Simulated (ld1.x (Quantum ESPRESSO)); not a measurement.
**LDA (PZ) ultrasoft dataset for Cu, scalar-relativistic all-electron reference.**

The input file (ld1.x (Quantum ESPRESSO) 7.5):

```
&input
   title='Cu', zed=29., rel=1, dft='PZ', iswitch=3,
   config='[Ar] 3d10 4s1 4p0',
   nld=3, rlderiv=2.95, eminld=-2.0, emaxld=5.0, deld=0.02
 /
 &inputp
   pseudotype=3, tm=.true., lloc=-1, rcloc=2.20,
   nlcc=.true.,
   file_pseudopw='Cu.UPF', file_wfcaegen='ae.wfc', file_wfcncgen='nc.wfc', file_beta='beta', file_chi='chi', file_wfcusgen='us.wfc'
 /
6
4S  1  0   1.00   0.00  2.55  2.70  0.0
4S  1  0   0.00   0.15  2.55  2.70  0.0
4P  2  1   0.00   0.00  2.10  2.65  0.0
4P  2  1   0.00   0.45  2.10  2.65  0.0
3D  3  2  10.00   0.00  1.05  1.30  0.0
3D  3  2   0.00   2.05  1.05  1.30  0.0
 &test
   configts(1)='3d10 4s1 4p0'
 /
```

Command:

```bash
ld1.x < Cu.in > Cu.out
```

The program printed (shortened: banner, matrices, multipoles, cross overlaps and the repeated all-electron block are left out):

```
Program LD1 v.7.5
     --------------------------- All-electron run ----------------------------

     Cu
     scalar relativistic calculation

     atomic number is 29.00
     dft =PZ   lsd =0 sic =0 latt =0  beta=0.20 tr2=1.0E-14
     Exchange-correlation= PZ
                           (   1   1   0   0   0   0   0)
     mesh =1199 r(mesh) = 100.25372 a.u. xmin = -7.00 dx = 0.01250
     1 Ry =  13.60569312 eV, c = 137.03599908

     n l     nl                  e(Ry)          e(Ha)          e(eV)
     1 0     1S 1( 2.00)      -649.2415      -324.6208     -8833.3811
     2 0     2S 1( 2.00)       -77.9384       -38.9692     -1060.4063
     2 1     2P 1( 6.00)       -67.3571       -33.6786      -916.4405
     3 0     3S 1( 2.00)        -8.3899        -4.1950      -114.1505
     3 1     3P 1( 6.00)        -5.2942        -2.6471       -72.0319
     3 2     3D 1(10.00)        -0.3913        -0.1957        -5.3243
     4 0     4S 1( 1.00)        -0.3576        -0.1788        -4.8648
     4 1     4P 1( 0.00)        -0.0577        -0.0288        -0.7850

     final scf error:  4.2E-15 reached in  29 iterations

     Etot =   -3304.518170 Ry,   -1652.259085 Ha,  -44960.260135 eV

     Ekin =    3352.291624 Ry,    1676.145812 Ha,   45610.251097 eV
     Encl =   -7962.289539 Ry,   -3981.144769 Ha, -108332.468018 eV
     Eh   =    1435.273990 Ry,     717.636995 Ha,   19527.897457 eV
     Exc  =    -129.794245 Ry,     -64.897123 Ha,   -1765.940670 eV

     normalization and overlap integrals

     s(1S/1S) =  1.000000  <r> =   0.0522  <r2> =    0.0037  r(max) =   0.0341
     s(2S/2S) =  1.000000  <r> =   0.2357  <r2> =    0.0655  r(max) =   0.1960
     s(2P/2P) =  1.000000  <r> =   0.2066  <r2> =    0.0524  r(max) =   0.1585
     s(3S/3S) =  1.000000  <r> =   0.7133  <r2> =    0.5889  r(max) =   0.6112
     s(3P/3P) =  1.000000  <r> =   0.7502  <r2> =    0.6671  r(max) =   0.6189
     s(3D/3D) =  1.000000  <r> =   1.0470  <r2> =    1.5711  r(max) =   0.5961
     s(4S/4S) =  1.000000  <r> =   2.8937  <r2> =    9.8815  r(max) =   2.2428
     s(4P/4P) =  1.000000  <r> =   4.8595  <r2> =   29.3066  r(max) =   3.5173

     ------------------------ End of All-electron run ------------------------

     --------------------- Generating US pseudopotential ---------------------

      Generating local potential from pseudized AE potential:
      Matching radius rcloc =   2.2000

      Local pseudo, rcloc= 2.187 Estimated cut-off energy=     5.12 Ry

      Computing core charge for nlcc:

       r > 0.36 : true rho core
       r < 0.36 : rho core = a sin(br)/r    a=  47.08  b=   6.61

      Integrated core pseudo-charge :  10.73

      Wfc   4S  rcut= 2.541  Using Troullier-Martins method
      Wfc-us  4S rcutus= 2.672  Estimated cut-off energy=     6.48 Ry

      Wfc   4S  rcut= 2.541  Using Troullier-Martins method
      Wfc-us  4S rcutus= 2.672  Estimated cut-off energy=     7.74 Ry

      Wfc   4P  rcut= 2.081  Using Troullier-Martins method
      Wfc-us  4P rcutus= 2.672  Estimated cut-off energy=    10.18 Ry

      Wfc   4P  rcut= 2.081  Using Troullier-Martins method
      Wfc-us  4P rcutus= 2.672  Estimated cut-off energy=    11.02 Ry

      Wfc   3D  rcut= 1.059  Using Troullier-Martins method
      Wfc-us  3D rcutus= 1.294  Estimated cut-off energy=    68.94 Ry

      Wfc   3D  rcut= 1.059  Using Troullier-Martins method
      Wfc-us  3D rcutus= 1.294  Estimated cut-off energy=   115.21 Ry

     ------------------- End of pseudopotential generation -------------------

     Computing logarithmic derivative in   2.93431
     Computing logarithmic derivative in   2.93431
     Computing the partial wave expansion
     R is outside the sphere for l=    0 j= 0.00
     R is outside the sphere for l=    0 j= 0.00
     R is outside the sphere for l=    1 j= 0.00
     R is outside the sphere for l=    1 j= 0.00
     R is outside the sphere for l=    2 j= 0.00
     R is outside the sphere for l=    2 j= 0.00

     ---------------------- Testing the pseudopotential ----------------------

     Cu
     scalar relativistic calculation

     atomic number is 29.00   valence charge is 11.00
     dft =PZ   lsd =0 sic =0 latt =0  beta=0.20 tr2=1.0E-14
     mesh =1199 r(mesh) = 100.25372 xmin = -7.00 dx = 0.01250

     n l     nl             e AE (Ry)        e PS (Ry)    De AE-PS (Ry)
     3 2     3D   1(10.00)       -0.39133       -0.39133        0.00000
     1 0     4S   1( 1.00)       -0.35756       -0.35756        0.00000
     2 1     4P   1( 0.00)       -0.05769       -0.05769       -0.00000

     eps = 9.2E-15  iter =  7

     Etot =   -3304.518170 Ry,   -1652.259085 Ha,  -44960.260135 eV
     Etotps =  -126.305754 Ry,     -63.152877 Ha,   -1718.477323 eV

     Ekin =      51.413405 Ry,      25.706703 Ha,     699.515012 eV
     Encl =    -207.702852 Ry,    -103.851426 Ha,   -2825.941271 eV
     Ehrt =      99.148879 Ry,      49.574439 Ha,    1348.989221 eV
     Ecxc =     -48.529151 Ry,     -24.264576 Ha,    -660.272738 eV
     (Ecc =     -25.266882 Ry,     -12.633441 Ha,    -343.773436 eV)
     Epseu=     -20.636034 Ry,     -10.318017 Ha,    -280.767546 eV

     ---------------------- End of pseudopotential test ----------------------
```

Generation and configuration tests took about 2.3 s on one core of a shared server CPU.

Transferability test of the new file with ld1.x, input:

```
&input
   title='Cu', zed=29., rel=1, dft='PZ', iswitch=2,
   config='[Ar] 3d10 4s1 4p0'
 /
 &test
   file_pseudo='Cu.UPF', nconf=10,
   configts(1)='3d10 4s1 4p0',
   configts(2)='3d10 4s0 4p0',
   configts(3)='3d9 4s0 4p0',
   configts(4)='3d8 4s0 4p0',
   configts(5)='3d9 4s1 4p0',
   configts(6)='3d9 4s2 4p0',
   configts(7)='3d10 4s0 4p1',
   configts(8)='3d10 4s0.5 4p0',
   configts(9)='3d10 4s1 4p0', lsdts(9)=1,
   configts(10)='3d9 4s0 4p0', lsdts(10)=1
 /
```

```bash
ld1.x < Cu.test.in > Cu.test.out
```

Pseudopotential blocks of its output, shortened (energy terms left out; the distinct warnings before each block abridged to one line each):

```
     ---------------------- Testing the pseudopotential ----------------------

     n l     nl             e AE (Ry)        e PS (Ry)    De AE-PS (Ry)
     3 2     3D   1(10.00)       -0.39133       -0.39133        0.00000
     1 0     4S   1( 1.00)       -0.35756       -0.35756        0.00000
     2 1     4P   1( 0.00)       -0.05769       -0.05769       -0.00000

     eps = 9.2E-15  iter =  7

     Etot =   -3304.518170 Ry,   -1652.259085 Ha,  -44960.260135 eV
     Etotps =  -126.305754 Ry,     -63.152877 Ha,   -1718.477323 eV

     ---------------------- End of pseudopotential test ----------------------

          ---------------------- Testing the pseudopotential ----------------------

     n l     nl             e AE (Ry)        e PS (Ry)    De AE-PS (Ry)
     3 2     3D   1(10.00)       -1.02947       -1.02843       -0.00104
     1 0     4S   1( 0.00)       -0.89362       -0.89608        0.00246
     2 1     4P   1( 0.00)       -0.48749       -0.48928        0.00179

     eps = 5.4E-16  iter = 10

     Etot =   -3303.898252 Ry,   -1651.949126 Ha,  -44951.825730 eV
     Etotps =  -125.684812 Ry,     -62.842406 Ha,   -1710.028982 eV
     dEtot_ae =       0.619917 Ry
     dEtot_ps =       0.620942 Ry,   Delta E=      -0.001024 Ry

     ---------------------- End of pseudopotential test ----------------------

          ---------------------- Testing the pseudopotential ----------------------

     n l     nl             e AE (Ry)        e PS (Ry)    De AE-PS (Ry)
     3 2     3D   1( 9.00)       -2.20362       -2.22701        0.02339  !
     1 0     4S   1( 0.00)       -1.65738       -1.66413        0.00675  !
     2 1     4P   1( 0.00)       -1.13097       -1.12960       -0.00137

     eps = 2.0E-15  iter =  8

     Etot =   -3302.304289 Ry,   -1651.152145 Ha,  -44930.138757 eV
     Etotps =  -124.081849 Ry,     -62.040925 Ha,   -1688.219564 eV
     dEtot_ae =       2.213880 Ry
     dEtot_ps =       2.223904 Ry,   Delta E=      -0.010024 Ry

     ---------------------- End of pseudopotential test ----------------------

          Warning: n=3, l=2 expected 0 nodes, found 1
     ---------------------- Testing the pseudopotential ----------------------

     n l     nl             e AE (Ry)        e PS (Ry)    De AE-PS (Ry)
     3 2     3D   1( 8.00)       -3.61951       -3.69273        0.07322  !
     1 0     4S   1( 0.00)       -2.54486       -2.57882        0.03396  !
     2 1     4P   1( 0.00)       -1.91208       -1.90800       -0.00408

     eps = 3.5E-15  iter = 14

     Etot =   -3299.411094 Ry,   -1649.705547 Ha,  -44890.774829 eV
     Etotps =  -121.141949 Ry,     -60.570974 Ha,   -1648.220180 eV
     dEtot_ae =       5.107076 Ry
     dEtot_ps =       5.163805 Ry,   Delta E=      -0.056729 Ry

     ---------------------- End of pseudopotential test ----------------------

          ---------------------- Testing the pseudopotential ----------------------

     n l     nl             e AE (Ry)        e PS (Ry)    De AE-PS (Ry)
     3 2     3D   1( 9.00)       -1.41147       -1.42783        0.01636  !
     1 0     4S   1( 1.00)       -1.02415       -1.02475        0.00060
     2 1     4P   1( 0.00)       -0.58100       -0.57771       -0.00329

     eps = 3.4E-15  iter = 10

     Etot =   -3303.643421 Ry,   -1651.821710 Ha,  -44948.358573 eV
     Etotps =  -125.424244 Ry,     -62.712122 Ha,   -1706.483780 eV
     dEtot_ae =       0.874749 Ry
     dEtot_ps =       0.881509 Ry,   Delta E=      -0.006761 Ry

     ---------------------- End of pseudopotential test ----------------------

          ---------------------- Testing the pseudopotential ----------------------

     n l     nl             e AE (Ry)        e PS (Ry)    De AE-PS (Ry)
     3 2     3D   1( 9.00)       -0.71965       -0.73409        0.01445  !
     1 0     4S   1( 2.00)       -0.44448       -0.44334       -0.00114
     2 1     4P   1( 0.00)       -0.09477       -0.09257       -0.00220

     eps = 5.2E-15  iter = 10

     Etot =   -3304.370942 Ry,   -1652.185471 Ha,  -44958.256995 eV
     Etotps =  -126.151327 Ry,     -63.075663 Ha,   -1716.376239 eV
     dEtot_ae =       0.147228 Ry
     dEtot_ps =       0.154427 Ry,   Delta E=      -0.007199 Ry

     ---------------------- End of pseudopotential test ----------------------

          ---------------------- Testing the pseudopotential ----------------------

     n l     nl             e AE (Ry)        e PS (Ry)    De AE-PS (Ry)
     3 2     3D   1(10.00)       -0.54411       -0.54438        0.00026
     1 0     4S   1( 0.00)       -0.46441       -0.46508        0.00067
     2 1     4P   1( 1.00)       -0.13637       -0.13645        0.00008

     eps = 9.4E-15  iter = 12

     Etot =   -3304.205276 Ry,   -1652.102638 Ha,  -44956.003006 eV
     Etotps =  -125.992524 Ry,     -62.996262 Ha,   -1714.215623 eV
     dEtot_ae =       0.312893 Ry
     dEtot_ps =       0.313229 Ry,   Delta E=      -0.000336 Ry

     ---------------------- End of pseudopotential test ----------------------

          ---------------------- Testing the pseudopotential ----------------------

     n l     nl             e AE (Ry)        e PS (Ry)    De AE-PS (Ry)
     3 2     3D   1(10.00)       -0.69563       -0.69497       -0.00066
     1 0     4S   1( 0.50)       -0.61713       -0.61795        0.00083
     2 1     4P   1( 0.00)       -0.26113       -0.26161        0.00048

     eps = 4.9E-15  iter =  9

     Etot =   -3304.275454 Ry,   -1652.137727 Ha,  -44956.957823 eV
     Etotps =  -126.062832 Ry,     -63.031416 Ha,   -1715.172201 eV
     dEtot_ae =       0.242715 Ry
     dEtot_ps =       0.242922 Ry,   Delta E=      -0.000207 Ry

     ---------------------- End of pseudopotential test ----------------------

          ---------------------- Testing the pseudopotential ----------------------

     n l     nl             e AE (Ry)        e PS (Ry)    De AE-PS (Ry)
     3 2     3D   1( 5.00)       -0.39215       -0.39233        0.00019
     1 0     4S   1( 1.00)       -0.37955       -0.37932       -0.00023
     2 1     4P   1( 0.00)       -0.07165       -0.07170        0.00005
     3 2     3D   2( 5.00)       -0.38135       -0.38149        0.00014
     1 0     4S   2( 0.00)       -0.32405       -0.32448        0.00043
     2 1     4P   2( 0.00)       -0.03555       -0.03563        0.00008

     eps = 9.7E-15  iter = 15

     Etot =   -3304.531666 Ry,   -1652.265833 Ha,  -44960.443764 eV
     Etotps =  -126.319089 Ry,     -63.159544 Ha,   -1718.658754 eV
     dEtot_ae =      -0.013496 Ry
     dEtot_ps =      -0.013335 Ry,   Delta E=      -0.000162 Ry

     ---------------------- End of pseudopotential test ----------------------

          ---------------------- Testing the pseudopotential ----------------------

     n l     nl             e AE (Ry)        e PS (Ry)    De AE-PS (Ry)
     3 2     3D   1( 5.00)       -2.23742       -2.26192        0.02451  !
     1 0     4S   1( 0.00)       -1.66652       -1.67368        0.00716  !
     2 1     4P   1( 0.00)       -1.13700       -1.13529       -0.00172
     3 2     3D   2( 4.00)       -2.16622       -2.18844        0.02222  !
     1 0     4S   2( 0.00)       -1.64734       -1.65371        0.00637  !
     2 1     4P   2( 0.00)       -1.12431       -1.12335       -0.00096

     eps = 2.4E-15  iter = 15

     Etot =   -3302.322088 Ry,   -1651.161044 Ha,  -44930.380917 eV
     Etotps =  -124.100219 Ry,     -62.050109 Ha,   -1688.469494 eV
     dEtot_ae =       2.196082 Ry
     dEtot_ps =       2.205535 Ry,   Delta E=      -0.009453 Ry

     ---------------------- End of pseudopotential test ----------------------
```
